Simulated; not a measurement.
Several starts with the same atoms were relaxed. SiHF. Multiplicity 1 throughout.

Method: frozen-core CCSD(T)/def2-TZVP, restricted.

|  | start | first stationary point | final structure | point group | ΔE (kcal/mol) |
|---|---|---|---|---|---|
| A | bent 150 | minimum | same bonds, bent, 97° | Cs | 0.0 |
| B | bent 120 | minimum | same bonds, bent, 97° | Cs | 0.0 |
| C | linear | saddle of order 2 (C∞v; linear; against the end: H–Si 1.66 against 1.53 Å; sorted bond angles differing by up to 83°) | same bonds, bent, 97° | Cs | 0.0 |
| D | bent 90 | minimum | same bonds, bent, 97° | Cs | 0.0 |

A symmetric start tends to keep its symmetry and may stop on a saddle point; such points were followed down their imaginary modes. ΔE is the electronic energy of the final structure above the lowest one found. Bonds are judged by distance (1.2 times the sum of covalent radii, 1.32 for bridging hydrogen, 1.5 where pieces are held stiffly; atoms across a flat four-ring of two O, N, S or halogen bridges, and doubly bridged s-block atoms, are not joined). These are local relaxations, not a global search.
The log notes that the restricted HF determinant, a minimum among restricted ones, is lowered by spin polarisation, as is common in HF with low-lying triplets, stretched bonds or diradicals.
